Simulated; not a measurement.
Which method gave which barrier?

Saddle point of CH7AlO2, closed shell (AlH₃O₂ ([OH][AlH][OH]) + CH₄ → CH₅AlO₂ ([CH3][Al]([OH])[OH]) + H₂; bonds formed: Al1–C6, H2–H5; bonds broken: Al1–H2, H5–C6), PBE0-D4/def2-TZVP structure:

| atom | x (Å) | y (Å) | z (Å) |
| --- | --- | --- | --- |
| Al1 | -0.0496 | 0.6256 | -0.0298 |
| H2 | 1.6920 | 0.4916 | 0.0920 |
| O3 | -0.5080 | 1.1294 | -1.5834 |
| O4 | -0.7182 | 1.1630 | 1.4338 |
| H5 | 1.1886 | -0.4546 | 0.0539 |
| C6 | 0.0879 | -1.4489 | -0.0319 |
| H7 | -0.9905 | 1.9366 | -1.7458 |
| H8 | -0.5213 | 1.9906 | 1.8641 |
| H9 | 0.6853 | -2.1097 | 0.5998 |
| H10 | 0.0599 | -1.8371 | -1.0501 |
| H11 | -0.9261 | -1.4866 | 0.3975 |

Computed with an electronic-structure code (basis: def2-TZVPP, with def2-QZVPP for the basis limit); correlated methods freeze the cores. Extrapolation: Hartree–Fock as exp(−7.88 √X), correlation as X^−2.97. Four methods, as single points on the PBE0-D4 structures, gave these electronic barriers from the start structure: 154.5, 170.6, 185.8, 239.0 kJ/mol.

Problem. The methods were, in alphabetical order, BLYP-D4, CCSD(T), HF, r2SCAN-D4. Which gave which? (Judge from chemistry; the calculation decides.)

Solution. By the calculation: r2SCAN-D4 154.5; BLYP-D4 170.6; CCSD(T) 185.8; HF 239.0 kJ/mol. For comparison, CCSD(T) at an estimated basis limit (MP2 extrapolated from triple and quadruple zeta, plus CCSD(T) − MP2 in triple zeta) gives 181.6 kJ/mol.

The T1 diagnostic stays at or below 0.012.

Labels in which every atom is bracketed show which atoms are joined, not bond orders.

For scale, one of the runs: CCSD(T)/def2-TZVPP, 233 basis functions, launched by `dft run in.yaml --threads 4 --pin off --events-out ev --progress --plain --max-ram 9574MiB`. Hardware: 4 CPU threads of an Arm Neoverse V1, shared host. Wall time 74 s; peak host memory 4.2 GiB.
